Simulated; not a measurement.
System: BH2I, charge 0, singlet. BH2I (SMILES BI).
B3LYP-D3(BJ)/def2-TZVP minimum from the program:
```xyz
4

B     -1.0241    -1.5137     0.2803
H     -0.6576    -2.2800     1.1030
H     -1.9989    -1.6464    -0.3760
I      0.1467     0.2169    -0.0402
```
Charge 0, spin multiplicity 1.

Total energies in hartree. UHF or UKS for unpaired electrons; spin-orbit terms are left out. Cores are frozen in correlated methods (noble-gas shells, and filled d and f shells in the p block). Past Kr the def2 sets carry scalar-relativistic core potentials. Where a partner has so few electrons that a lower coupled-cluster level is exact, that level stands in. Spin-orbit terms, left out, reach several kcal/mol for Br and I, and more for heavier atoms.

```tsv
species	HF/def2-TZVPP	CCSD(T)/def2-TZVPP	HF/def2-QZVPP	CCSD(T)/def2-QZVPP	CCSDT(Q)/def2-TZVPP
1: BH2I (SMILES BI)	-322.52288	-322.80503	-322.52537	-322.83255	-322.80645
2: B (doublet)	-24.53233	-24.59791	-24.53309	-24.60074	-24.59834
3: H (doublet)	-0.49981	-0.49981	-0.49998	-0.49998	-0.49981
4: I (doublet)	-296.65857	-296.79430	-296.65973	-296.81374	-296.79495
```

Question: Work out the atomisation energy (electronic, to ground-state atoms) in kJ/mol: take Hartree-Fock from def2-QZVPP, extrapolate the CCSD(T) correlation energy as X^-3 (X = 3, 4), and add CCSDT(Q) - CCSD(T) in def2-TZVPP. 1 hartree = 2625.5 kJ/mol.

Answer: 
Species 1: correlation (64·(-0.30718) - 27·(-0.28215))/37 = -0.32545; step -0.00142; E1 = -322.52537 + (-0.32545) + (-0.00142) = -322.85224
Species 2: correlation (64·(-0.06765) - 27·(-0.06558))/37 = -0.06916; step -0.00043; E2 = -24.53309 + (-0.06916) + (-0.00043) = -24.60268
Species 3: correlation (64·(0.00000) - 27·(0.00000))/37 = 0.00000; step +0.00000; E3 = -0.49998 + (0.00000) + (+0.00000) = -0.49998
Species 4: correlation (64·(-0.15401) - 27·(-0.13573))/37 = -0.16735; step -0.00065; E4 = -296.65973 + (-0.16735) + (-0.00065) = -296.82773
-1·E1 +1·E2 +2·E3 +1·E4 = 0.42187 hartree = 1107.6 kJ/mol.
